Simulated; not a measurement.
Polarisability of the hassium ion Hs+, [Rn] 5f14 6d5 7s2, at imaginary frequency. Method: scalar-relativistic Kohn-Sham, LB94 model potential, spin-polarised, spherical densities, finite nucleus; open shells are filled with parallel spins first (spin-orbit coupling, left out, can overturn this in heavy ions); Fermi nuclear charge, rms radius 5.97 fm (estimated from 0.836 A^(1/3) + 0.57 fm); computed with a radial shooting solver on a logarithmic mesh with Libxc functionals. Response by self-consistent Sternheimer equations with the Hartree and adiabatic LDA kernel, the relativistic mass of each level held fixed and spin-orbit coupling left out.

w (hartree)  alpha1(iw) (bohr^3)
0.00266                    25.44
0.0143                     25.42
0.0360                     25.28
0.0697                     24.85
0.118                      23.82
0.186                      21.87
0.280                      18.85
0.413                      15.05
0.605                      11.12
0.892                      7.633
1.35                       4.845
2.12                       2.801
3.59                       1.417
6.94                      0.5633
17.5                      0.1296

Static values: alpha1 = 25.44 bohr^3 (3.770 angstrom^3; uncoupled 50.01). C6 = 267.7, triple-dipole C9 = 4683 atomic units. One-pole (London) frequency 4 C6 / (3 alpha1^2) = 0.551 hartree, against 0.736 for minus the highest occupied eigenvalue.

The calculation behind this needed 2.7 s on one thread (processor not recorded).
